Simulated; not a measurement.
Reactions of GaH5O3Si (`[OH][Ga]([OH])[O][SiH3]`).

Gas-phase electronic energies from the program, PBE0-D4/def2-TZVP geometries. CBS: MP2 limit from def2 TZ/QZ plus the TZ coupled-cluster correction, frozen cores. def2 core potentials past Kr. For Br, Ga, Ge, In, Sn outer-core shells are correlated without core-valence functions, which leaves a few kJ/mol of doubt a bond. Scalar relativity is left out up to krypton. One conformer a species, not always the lowest.

Q: Order these by ΔE at CCSD(T)/CBS, lowest first. (An estimate is asked.)
A. `[OH][Ga]([OH])[O][SiH3]` + `O[CH2][SnH3]` → `O[CH]([SiH3])[SnH3]` + `[OH][Ga]([OH])[OH]`
B. `[OH][Ga]([OH])[O][SiH3]` + `CC(C)C(C)C` → `C[CH](C)[Ga]([OH])[OH]` + `CC(C)O[SiH3]`
C. `[OH][Ga]([OH])[O][SiH3]` + `C[CH2][Al]([OH])[SH]` → `[OH][Ga]([SH])[O][SiH3]` + `C[CH2][Al]([OH])[OH]`
D. `[OH][Ga]([OH])[O][SiH3]` + `[F][Sn][Br]` → `[OH][Ga]([OH])[Br]` + `[F][Sn][O][SiH3]`
E. `[OH][Ga]([OH])[O][SiH3]` + `BrB1CC1Br` → `[OH][Ga]([Br])[O][SiH3]` + `OB1CC1Br`
F. `[OH][Ga]([OH])[O][SiH3]` + `C[O][Ge][Cl]` → `[SiH3][O][Ge][Cl]` + `C[O][Ga]([OH])[OH]`
G. `[OH][Ga]([OH])[O][SiH3]` + `[CH3][InH][Cl]` → `[OH][Ga]([OH])[Cl]` + `[CH3][InH][O][SiH3]`

A: E (-27.1 kcal/mol), C (-13.4 kcal/mol), D (-0.8 kcal/mol), F (+2.8 kcal/mol), G (+6.0 kcal/mol), A (+24.8 kcal/mol), B (+27.4 kcal/mol).

Largest T1 diagnostic: 0.016, for `[F][Sn][O][SiH3]`.

Wall-clock times of runs on species here: PBE0-D4/def2-TZVP vibrational analysis (15 runs), 24 s to 4.1 min each. They ran on 2 to 4 threads of various AMD EPYC, Arm Neoverse and Intel Xeon processors (where recorded), plus one NVIDIA H100 GPU for 3 of the runs. Some shared hosts and GPUs; development build.
